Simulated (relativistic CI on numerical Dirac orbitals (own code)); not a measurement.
## Rg¹⁰⁵⁺: sensitivity of the levels to the model

Base calculation: Dirac-Coulomb-Breit CI, KLI orbitals optimised for each configuration, QED by a radiative potential, unscaled Slater integrals.

Configuration list (outside the closed core 1s2): 2s²2p², 2s2p³, 2p⁴, 2s²2p3s, 2s²2p3p, 2s²2p3d, 2p³3s, 2p³3p, 2s2p²3s, 2p³3d, 2s²2p4s, 2s2p²3p, 2s²2p4p, 2s²3s², 2s²2p4d, 2s2p²3d. Levels of other configurations are missing.

The lowest level and the first level of each name with at least 55 % of one term (blank where a level has no safe partner in the second run):

| Level | Base (eV) | Shift (eV) |
| --- | --- | --- |
| 2s²2p² ³P0 | 0.0 | 0.0 |
| 2s²2p² ³P1 | 10672.0 | 0.0 |
| 2s²2p² ¹D2 | 10681.2 | 0.0 |
| 2s²2p² ³P2 | 21482.0 | 0.0 |
| 2s²2p² ¹S0 | 21601.5 | 0.0 |
| 2s2p³ ³D°3 | 21925.6 | -0.2 |
| 2s2p³ ³P°0 | 22084.1 | -0.2 |
| 2s2p³ ¹D°2 | 22116.6 | -0.2 |
| 2s2p³ ³P°1 | 22124.0 | -0.2 |
| 2p⁴ ³P2 | 22711.8 | -0.3 |
| 2p⁴ ¹S0 | 22832.9 | -0.3 |
| 2s²2p3s ³P°0 | 29685.5 | +1.3 |
| 2s²2p3s ³P°1 | 29686.9 | +1.3 |
| 2s²2p3p ³D1 | 29829.8 | +1.3 |

At this charge energies of transitions that change n are usually good to better than 1 %, and those within a shell (Δn = 0) to a few per cent.

One thing was changed in a second run, which moved the levels as shown. Which?
A. QED terms removed
B. Breit term removed
C. configuration mixing switched off
D. P86 correlation estimate
E. only the first 3 configurations

D. P86 correlation estimate. A correlation estimate moves all levels of a configuration together before mixing; mixed levels move by a weighted share.

LS names give the leading component of a level, which can be under half, so a name can repeat, a term be missing and a line seem to break the LS rules.

Time and hardware: of two timed runs behind this, the shorter needed 0.89 s of wall time and the longer 0.9 s, on one thread (processor not recorded).
